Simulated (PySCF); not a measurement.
Radial density of At⁺ (astatine, charge +1)

r2SCAN, [Xe] 4f14 5d10 6s2 6p4, high-spin 3P determinant. Computed with PySCF 2.14 in x2c-QZVPPall (16s10p9d6f1g, 142 functions), with the spin-free X2C one-electron Hamiltonian (Gaussian nucleus).

```json
{"r (bohr)": "0.0172", "4πr²ρ (e/bohr)": "106.5", "4πr²(ρα − ρβ)": "0.0150"}
{"r (bohr)": "0.0290", "4πr²ρ (e/bohr)": "126.6", "4πr²(ρα − ρβ)": "0.0277"}
{"r (bohr)": "0.0488", "4πr²ρ (e/bohr)": "162.6", "4πr²(ρα − ρβ)": "0.0104"}
{"r (bohr)": "0.0821", "4πr²ρ (e/bohr)": "126.8", "4πr²(ρα − ρβ)": "0.0056"}
{"r (bohr)": "0.138", "4πr²ρ (e/bohr)": "152.9", "4πr²(ρα − ρβ)": "0.0396"}
{"r (bohr)": "0.232", "4πr²ρ (e/bohr)": "88.60", "4πr²(ρα − ρβ)": "0.0288"}
{"r (bohr)": "0.390", "4πr²ρ (e/bohr)": "95.91", "4πr²(ρα − ρβ)": "0.0183"}
{"r (bohr)": "0.657", "4πr²ρ (e/bohr)": "33.26", "4πr²(ρα − ρβ)": "0.2243"}
{"r (bohr)": "1.10", "4πr²ρ (e/bohr)": "18.06", "4πr²(ρα − ρβ)": "-0.0538"}
{"r (bohr)": "1.86", "4πr²ρ (e/bohr)": "5.312", "4πr²(ρα − ρβ)": "1.0425"}
{"r (bohr)": "3.13", "4πr²ρ (e/bohr)": "1.323", "4πr²(ρα − ρβ)": "0.5448"}
{"r (bohr)": "5.26", "4πr²ρ (e/bohr)": "0.04926", "4πr²(ρα − ρβ)": "0.0193"}
{"r (bohr)": "8.84", "4πr²ρ (e/bohr)": "1.903e-05", "4πr²(ρα − ρβ)": "0.0000"}
```

Densities and radii are taken from the X2C orbitals without a picture-change correction, which distorts them close to the nucleus.

Spin-orbit coupling is strong in this species (close to jj coupling), so the high-spin LS determinant is a model state, not a physical level.

(1) Where is the radial spin density 4πr²(ρα − ρβ) most negative, and why is it negative at all?

Results:

(1) Around r = 1.10 bohr, down to -0.0538 e/bohr: exchange with the open shell polarises the paired shells in an unrestricted calculation.
